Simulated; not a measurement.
The numbers below are computed, except where a source is named.
Species: Fe II. Configuration: [Ar] 3d6 4d1 (not the ground configuration). Code: a radial shooting solver on a logarithmic mesh with Libxc functionals. Model: Dirac Kohn-Sham, PBEsol, spin-unpolarised, spherical densities, point nucleus; open shells fill j = l - 1/2 first.

Unscreened Slater integrals over Kohn-Sham orbitals (eV). Large and small components are both included. Empty in this configuration: 4d5/2.

integral           value
F0(4d3/2,4d3/2)   4.3314
F2(4d3/2,4d3/2)   2.3129
F0(4d3/2,3d5/2)   5.7438
F2(4d3/2,3d5/2)  0.67231
G2(4d3/2,3d5/2)  0.26267
G4(4d3/2,3d5/2)  0.18379
F0(4d3/2,3d3/2)   5.7454
F2(4d3/2,3d3/2)  0.66956
G0(4d3/2,3d3/2)  0.28972
G2(4d3/2,3d3/2)  0.26277
F0(4d3/2,3p3/2)   5.8083
F2(4d3/2,3p3/2)  0.54004
G1(4d3/2,3p3/2)  0.31022
G3(4d3/2,3p3/2)  0.21026
F0(4d3/2,4d5/2)   4.3285
F2(4d3/2,4d5/2)   2.3115
G2(4d3/2,4d5/2)   2.3114
G4(4d3/2,4d5/2)   1.5353
F0(3d5/2,3d5/2)   23.324
F2(3d5/2,3d5/2)   10.622
F4(3d5/2,3d5/2)   6.5754
F0(3d5/2,3d3/2)   23.378
F2(3d5/2,3d3/2)   10.646
G2(3d5/2,3d3/2)   10.639
G4(3d5/2,3d3/2)   6.5862
F0(3d5/2,3p3/2)   25.602
F2(3d5/2,3p3/2)   11.955
G1(3d5/2,3p3/2)   14.835
G3(3d5/2,3p3/2)   8.9391
F0(3d5/2,4d5/2)   5.7382
F2(3d5/2,4d5/2)  0.67223
F4(3d5/2,4d5/2)  0.26560
G0(3d5/2,4d5/2)  0.29172
G2(3d5/2,4d5/2)  0.26461
G4(3d5/2,4d5/2)  0.18497
F0(3d3/2,3d3/2)   23.432
F2(3d3/2,3d3/2)   10.671
F0(3d3/2,3p3/2)   25.668
F2(3d3/2,3p3/2)   11.988
G1(3d3/2,3p3/2)   14.872
G3(3d3/2,3p3/2)   8.9624
F0(3d3/2,4d5/2)   5.7399
F2(3d3/2,4d5/2)  0.66951
G2(3d3/2,4d5/2)  0.26430
G4(3d3/2,4d5/2)  0.18462
F0(3p3/2,3p3/2)   28.550
F2(3p3/2,3p3/2)   14.252
F0(3p3/2,4d5/2)   5.8032
F2(3p3/2,4d5/2)  0.54141
G1(3p3/2,4d5/2)  0.31476
G3(3p3/2,4d5/2)  0.21291
F0(4d5/2,4d5/2)   4.3256
F2(4d5/2,4d5/2)   2.3101
F4(4d5/2,4d5/2)   1.5346

Timing: the run behind this needed 0.16 s of wall time on one thread (processor not recorded).
